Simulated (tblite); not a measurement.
Species: C₄H₁₃FOSi₃.
Z-matrix (Å and degrees, GFN2-xTB geometry), rows numbered from 1:
```
C 
O   1  1.3965
Si  2  1.6252  1  128.86
C   3  1.8992  2  110.96  1   -61.10
C   4  1.3201  3  119.94  2    75.49
F   5  1.3588  4  122.60  3     1.65
Si  4  1.8886  3  120.79  2  -101.30
Si  7  2.3180  4  110.96  3    63.01
C   8  1.9006  7  111.62  4    17.25
H   1  1.0926  2  111.10  3    55.56
H   1  1.0910  2  108.00  3   175.25
H   1  1.0920  2  110.76  3   -65.06
H   3  1.4641  2  112.21  1    60.76
H   3  1.4552  2   98.47  1  -177.29
H   5  1.0824  4  127.34  3  -178.47
H   7  1.4734  4  106.81  3  -172.03
H   7  1.4707  4  105.48  3   -59.92
H   8  1.4740  7  111.90  4   137.90
H   8  1.4716  7  112.29  4  -103.86
H   9  1.0864  8  111.70  7  -177.54
H   9  1.0873  8  111.38  7    62.29
H   9  1.0859  8  110.73  7   -57.59
```

Computed values, GFN2-xTB/tblite, gas phase, harmonic and unscaled. Against measured fundamentals such values can be off by several per cent, at times by over 20. Modes of hydrogen on silicon can be 10 to 20 % off. One conformer, not necessarily the lowest.

Harmonic wavenumbers (cm⁻¹): 28.5, 35.6, 43.5, 66.5, 81.7, 104.9, 129.3, 149.1, 159.3, 174.7, 187.1, 240.7, 258.6, 355.4, 382.8, 410.6, 437.3, 470.9, 510.7, 553.8, 558.0, 605.6, 623.5, 646.3, 684.1, 728.4, 746.8, 757.2, 784.8, 793.9, 810.8, 814.8, 832.3, 841.3, 959.7, 1037.8, 1131.6, 1138.3, 1156.1, 1274.2, 1370.8, 1419.4, 1483.1, 1485.3, 1490.4, 1492.3, 1653.7, 2151.7, 2166.4, 2185.9, 2189.1, 2248.4, 2334.1, 2954.5, 2968.5, 2987.9, 3024.8, 3034.9, 3036.5, 3049.8.

A = 1147, B = 672.6, C = 537.1 MHz; mass 180.026 u (most abundant isotopes); point group C1, symmetry number 1.

Problem. Zero-point energy?

Solution. ½Σν̃ = 33217 cm⁻¹ = 397.36 kJ/mol.

Problem. Entropy at 298.15 K, 1 bar (ideal gas, RRHO, classical rotation)?

Solution. Translation 173.62, rotation 129.83, vibration 228.59: S = 532.0 J/(mol K).

Problem. And Cp and H(298.15 K) − H(0)?

Solution. Cp = 232.37 J/(mol K), of which vibrations give 199.11 (their classical limit is 60 R = 498.9); H(298.15 K) − H(0) = 42.94 kJ/mol without the zero-point energy, 33.03 from vibrations.

Problem. How do the functions run with temperature in this model?

Solution. 
```
 T (K)  S (J/(mol K))  Cp (J/(mol K))  H − H(0) (kJ/mol)  G − H(0) (kJ/mol)  ln q(vib)
    50          281.1            81.8               2.80             -11.26       1.73
   100          349.9           118.4               7.86             -27.13       4.50
373.15          588.0           267.1              61.71            -157.72      17.44
   500          673.1           314.2              98.71            -237.82      22.64
   750          813.7           379.0             185.96            -424.30      31.86
  1000          929.0           421.6             286.39            -642.56      39.95
```

q(vib) and H(0) count from the zero-point level.

Problem. Which modes carry the vibrational entropy at 298.15 K?

Solution. 28.5 cm⁻¹: 24.82; 35.6 cm⁻¹: 22.97; 43.5 cm⁻¹: 21.31; 66.5 cm⁻¹: 17.80; 81.7 cm⁻¹: 16.11; 104.9 cm⁻¹: 14.06 J/(mol K); the other 54 give 111.53 together.

Hindered rotation and anharmonicity are outside this model. Other conformers, if any are populated, would add a mixing term that is left out. The structure is chiral; the term R ln 2 for an equal mix with its mirror image is left out.

Hardware: one thread of an Arm Neoverse V1, shared host with 32 logical CPUs at a one-minute load of 8.8. Cost: 1.4 s. The figure is for the frequency step alone.
